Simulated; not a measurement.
The gradient vanishes at this geometry of [disilylmethane]+ (point group C2v).

```xyz
11

Si     1.2894     0.8137     0.0379
C      0.2714    -0.8565    -0.1519
Si    -1.5200    -0.0861     0.0911
H      2.5748     0.0328    -0.1722
H      0.9728     1.7540    -1.0638
H      1.1429     1.3697     1.4045
H      0.5171    -1.5767     0.6398
H      0.3940    -1.2983    -1.1497
H     -1.8465     0.8508    -1.0106
H     -1.6767     0.4670     1.4578
H     -2.1192    -1.4706    -0.0829
```
Charge +1, spin multiplicity 2.

### Question
Minimum or saddle, according to PBE/def2-TZVP, unrestricted as run?

### Answer
First-order saddle, 108i cm⁻¹. Modes (cm⁻¹): 108i, 158, 175, 372, 442, 457 (the lowest ones). The lowest imaginary mode moves mainly H4, H11, H5, H10, H9. Stepping along it and relaxing lowers the energy by 1.99 kJ/mol: the bonds are kept (that point against this one: another conformation, H–Si–C–Si torsions 43/85/157° against 65/180°), and the point group is then C2 (minimum). Another start of this set ends 73.1 kJ/mol lower than the final point (CH5Si + H3Si, closest contact Si···Si 2.67 Å; Cs). At the final point <S²> = 0.75.
